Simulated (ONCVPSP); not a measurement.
## Plane-wave convergence, ONCV potential for actinium (Ac)

- Element: actinium
- Generator: ONCVPSP 4.0.1
- Type: optimised norm-conserving Vanderbilt (ONCV)
- Functional: PBE
- Relativity: scalar-relativistic
- Frozen core: [Xe] 4f14 5d10
- Valence charge: 11
- Reference configuration: 6s2 6p6 6d1 7s1 7p1
- Partial waves: 6s+7s: rc 2.30 bohr, ncon 3, nbas 7, qcut 4.6 1/bohr, 2 projectors; 6p+7p: rc 2.80 bohr, ncon 4, nbas 7, qcut 5.4 1/bohr, 2 projectors; 6d: rc 2.90 bohr, ncon 3, nbas 6, qcut 3.8 1/bohr, 2 projectors, debl 1.8 Ha; f scattering state at 0.33 Ha: rc 2.85 bohr, ncon 4, nbas 9, qcut 4.6 1/bohr, 3 projectors, debl 1.1 Ha
- Local potential: polynomial inside 1.80 bohr (lpopt 5, dvloc0 0 Ha)
- Core correction: Teter function, fcfact 2.5, rcfact 1.2

In the f channel the program set the typed energies aside and used -0.043, 1.057, 2.157 Ha.

Question: For each optimised wave give the share of its norm inside rc, the residual kinetic energy above qcut (Ha) and the cutoffs (Ha) for errors of 10, 1, 0.1 and 0.01 mHa per electron.

Answer:

| wave | norm inside rc | residual KE | 10 mHa | 1 mHa | 0.1 mHa | 0.01 mHa |
| --- | --- | --- | --- | --- | --- | --- |
| 6s | 0.910 | 2.4e-05 | 6.2 | 8.1 | 9.5 | 20.8 |
| 7s | 0.060 | 1.9e-05 | 4.9 | 7.6 | 9.3 | 12.7 |
| 6p | 0.895 | 9.2e-08 | 3.1 | 8.0 | 10.2 | 11.7 |
| 7p | 0.039 | 5.1e-08 | 2.1 | 5.1 | 9.0 | 11.1 |
| 6d | 0.422 | 2.5e-06 | 2.7 | 3.8 | 4.7 | 5.6 |
| d projector 2 | 0.194 | 4.3e-05 | 4.0 | 4.9 | 5.9 | 19.8 |
| f projector 1 | 0.822 | 1.9e-03 | 9.2 | 13.7 | 40.9 | 53.3 |
| f projector 2 | 0.234 | 1.4e-02 | 11.4 | 37.0 | 52.6 | 63.8 |
| f projector 3 | 0.216 | 6.6e-02 | 13.1 | 25.5 | 51.6 | 69.5 |

The occupied waves need 8.1 Ha and 10 Ha for 1 and 0.1 mHa. The cutoffs count occupied waves only; projector 2 of the f channel, the hardest unoccupied one, needs 37 Ha at the loose tolerance. Note: no bound ghost flagged; GHOST(+) flagged for s at 36.2 eV, f at 317.1 eV.

Time and hardware: the ONCVPSP run behind this needed 9.5 s (wall time) on one thread (processor not recorded).
